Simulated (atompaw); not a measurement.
Pseudopotential generation for W (Z = 74): PAW (atompaw), LDA (PW92), scalar-relativistic.

* Element: tungsten
* Generator: atompaw 4.2.0.5
* Type: PAW
* Functional: LDA (PW92)
* Relativity: scalar-relativistic
* Frozen core: [Kr] 4d10
* Valence charge: 28
* Reference configuration: 4f14 5s2 5p6 5d4 6s1.5 6p0.5
* Partial waves: 5s (bound): rc 1.95 bohr; 6s (bound): rc 1.55 bohr; 5p (bound): rc 1.65 bohr; 6p (bound): rc 2.15 bohr; 5d (bound): rc 2.15 bohr; 5d channel at 0.45 Ry: rc 1.85 bohr; 4f (bound): rc 0.75 bohr; 4f channel at -2.2 Ry: rc 0.75 bohr
* Local potential: troulliermartins scheme with l = 4 at 0 Ry, radius 2.05 bohr
* Core correction: smooth core density matched at 1.65 bohr
* Augmentation charge: sinc compensation charge, radius 1.60 bohr; PAW radius 2.15 bohr; waves and projectors: custom polynom vanderbiltortho

All-electron outer shells of the reference configuration (LDA (PW92), scalar-relativistic, ld1.x):

```json
{"shell": "4p", "level (eV)": "-423.79", "outermost node (bohr)": "0.24", "outermost maximum (bohr)": "0.44"}
{"shell": "4d", "level (eV)": "-239.08", "outermost node (bohr)": "0.22", "outermost maximum (bohr)": "0.45"}
{"shell": "5s", "level (eV)": "-80.13", "outermost node (bohr)": "0.53", "outermost maximum (bohr)": "0.96"}
{"shell": "5p", "level (eV)": "-44.21", "outermost node (bohr)": "0.57", "outermost maximum (bohr)": "1.09"}
{"shell": "4f", "level (eV)": "-34.29", "outermost node (bohr)": "–", "outermost maximum (bohr)": "0.43"}
{"shell": "6s", "level (eV)": "-6.46", "outermost node (bohr)": "1.28", "outermost maximum (bohr)": "2.61"}
{"shell": "5d", "level (eV)": "-5.42", "outermost node (bohr)": "0.63", "outermost maximum (bohr)": "1.49"}
{"shell": "6p", "level (eV)": "-1.89", "outermost node (bohr)": "1.53", "outermost maximum (bohr)": "3.65"}
```

Task: Does the generator finish with these settings?

Result: Yes, a potential is produced.

Task: Estimate the cutoffs (Ry, on a coarse ladder) from which the occupation-weighted sum of valence levels, in a spherical-Bessel basis at the reference potential, stays within 10 and 1 mRy of its value at 400 Ry.

Result: over 300 Ry and over 300 Ry.

Task: Does the potential have ghost states?

Result: Ghost state, extra bound levels that the all-electron valence spectrum of the same l lacks: s at -40.6 eV. A true bound ghost makes a file unfit for plane-wave use.

Task: Is the overlap operator S = 1 + Σ q|β⟩⟨β| positive definite (Bessel basis up to 400 Ry)?

Result: Yes: its lowest eigenvalue is 0.27 (d channel).

Task: Which valence shell sets the plane-wave cutoff?

Result: 4f: its level needs over 300 Ry to come within 1 mRy, against 30 Ry for 5p.

The atompaw run behind this took 11 s (wall time) on one thread (processor not recorded).
